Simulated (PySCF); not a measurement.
Trends in electronic spectra. Theory: TDDFT B3LYP/def2-SVPD, vertical, gas phase, core orbitals frozen in the response (PySCF). Geometries: GFN2-xTB; one conformer of each isolated species. Triplets are in the Tamm–Dancoff approximation.

Question: Rank by computed LUMO energy, lowest first.
A. `FC1=C(C(F)(F)F)[P@@H]1=S`
B. `Cc1pcccc1F`
C. `c1c(F)ccpc1C`
D. `C#CCC=C`
E. `N#C[SiH2]CCCl`
F. `Cl[Si@@H]1COCCO1`

Answer: A (-1.93 eV), B (-1.78 eV), C (-1.59 eV), E (-0.80 eV), D (-0.17 eV), F (0.05 eV).

```tsv
SMILES	LUMO (eV)	HOMO (eV)	first f ≥ 0.01 (nm)	f (S1)	S1 (eV)	S1 mainly
FC1=C(C(F)(F)F)[P@@H]1=S	-1.93	-7.47	239	0.001	4.55	H→L (96%)
Cc1pcccc1F	-1.78	-7.00	248	0.006	4.65	H-1→L (67%)
Cc1cc(F)ccp1	-1.59	-6.76	268	0.019	4.62	H→L+1 (59%)
N#C[SiH2]CCCl	-0.80	-8.52	178	0.008	6.87	H→L (88%)
C#CCC=C	-0.17	-7.41	191	0.001	6.33	H-1→L (82%)
Cl[Si@@H]1COCCO1	0.05	-7.01	205	0.011	6.04	H→L (97%)
```

H and L stand for HOMO and LUMO.

Time and hardware: 6 timed runs behind this (TDDFT B3LYP/def2-SVPD; inputs of 10 to 14 atoms) took 13 to 66 s of wall time each (median 28 s), on one thread of various AMD EPYC, Arm Neoverse and Intel Xeon processors (where recorded). Some hosts were shared with other jobs.
